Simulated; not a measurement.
Q: Valence configurations of Lr I (all share [Rn]). Method: Dirac Kohn-Sham, PBE, spin-unpolarised, spherical densities, finite nucleus; open shells are shared between the two j in proportion to 2j + 1; Fermi nuclear charge, rms radius 5.95 fm (estimated from 0.836 A^(1/3) + 0.57 fm); computed with a radial shooting solver on a logarithmic mesh with Libxc functionals. Order these by energy: 5f12.5 6d2 7s2 7p0.5; 5f14 7s2 7p1; 5f13 6d1 7s2 7p1; 5f13 7s2 7p2; 5f14 6d1 7s1 7p1; 5f11.5 6d2 7s2 7p1.5; 5f12 6d2 7s2 7p1; 5f14 6d1 7s2; 5f12 6d3 7s2; 5f14 7p3.

A: From the lowest, in eV above it: 5f14 6d1 7s2 0.000; 5f14 7s2 7p1 0.505; 5f14 6d1 7s1 7p1 4.116; 5f14 7p3 10.094; 5f13 6d1 7s2 7p1 13.505; 5f13 7s2 7p2 16.027; 5f12.5 6d2 7s2 7p0.5 20.412; 5f12 6d3 7s2 28.133; 5f12 6d2 7s2 7p1 30.508; 5f11.5 6d2 7s2 7p1.5 42.418. NIST lists [Rn] 5f14 7s2 7p1 as the ground configuration; this level of theory puts 5f14 6d1 7s2 lower, by 0.505 eV. The energies are those of spherical spin-averaged densities, not of single terms.

Timing: 10 timed runs behind this took 0.28 to 0.33 s of wall time each (median 0.3 s), on one thread (processor not recorded).
